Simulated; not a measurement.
All-electron atom: the actinium ion Ac84+ in [He] 2s2 2p1.

All-electron calculation, scalar-relativistic Kohn-Sham, PBE, spin-unpolarised, spherical densities, point nucleus. Program: a radial shooting solver on a logarithmic mesh with Libxc functionals.

Energy parts (eV):
part                      energy
total                 -329997.01
kinetic                422238.58
electron-nucleus      -758776.43
Hartree                  9302.08
exchange-correlation    -2761.24

Orbitals (lengths in bohr, moments of r in powers of bohr):
| orbital | occ. | eigenvalue (eV) | <1/r> |
|---|---|---|---|
| 1s | 2 | -118147.2 | 116.3 |
| 2s | 2 | -29396.68 | 28.34 |
| 2p | 1 | -26362.24 | 24.04 |
| 3s | 0 | -12432.03 | 11.69 |
| 3p | 0 | -11539.68 | 10.45 |

The highest occupied level is 2p at -26362 eV. Summed over all electrons, <r^2> = 0.01206 bohr^2, which gives a Langevin (diamagnetic) susceptibility term of -0.00955 x 10^-6 cm^3/mol.

The calculation behind this took 0.05 s of wall time on one thread (processor not recorded).
